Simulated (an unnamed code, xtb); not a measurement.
**Isomers of C6H6FN in order of energy**

3 gas-phase structures of C6H6FN, from a drawn sample of its isomers (lower ones may exist). Each was relaxed with GFN2-xTB; where two conformers were screened, the lower at r2SCAN-D4/def2-SVP is listed:

A. `N#C[C@@H]1C=C[C@@H](F)C1`, a singlet
B. `N#CC=C1CC(F)C1`, a singlet
C. `FCc1cccnc1`, a singlet

Question: Make a reasoned guess at their ranking by r2SCAN-D4/def2-SVP single-point energy.

Answer: Calculated order at r2SCAN-D4/def2-SVP: C (0.000), A (1.024), B (1.610) eV.

Energies above the lowest of each column, in eV; the last columns are at PBE-D3(BJ)/def2-SVP geometries:

```csv
structure,GFN2-xTB,HF/STO-3G,r2SCAN-D4/def2-SVP,PBE-D3(BJ)/def2-SVP,CCSD(T)/def2-SVP + ΔMP2/def2-TZVPP
C,0.000,0.012,0.000,0.000,0.000
A,1.093,0.000,1.024,0.986,0.499
B,1.533,0.721,1.610,1.477,1.245
```

Every level run on C puts it lowest or level with the lowest. Flexible structures stand in one conformer each, not always the lowest. ΔMP2 is the change of the MP2 energy from the smaller to the larger basis.

Programs: unnamed code, xtb 6.7.1.

Wall-clock times with 14 atoms in the input: unnamed code (15 runs), 0.18 to 31 s each. They ran on 4 threads of Arm Neoverse V1. The times give a sense of scale. The hosts were shared with other jobs. The unnamed code was a development build.
